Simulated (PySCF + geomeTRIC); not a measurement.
Species: [Cd(OH)] (charge 0, multiplicity 2).

Problem. Give a relaxed geometry from TPSS-D3(BJ)/def2-SVP (PySCF + geomeTRIC).

Solution. The relaxation ends at a bent Cd–O–H structure.
Z-matrix (Å, degrees):
```
O
H 1 0.9798
Cd 1 2.0739 2 107.44
```
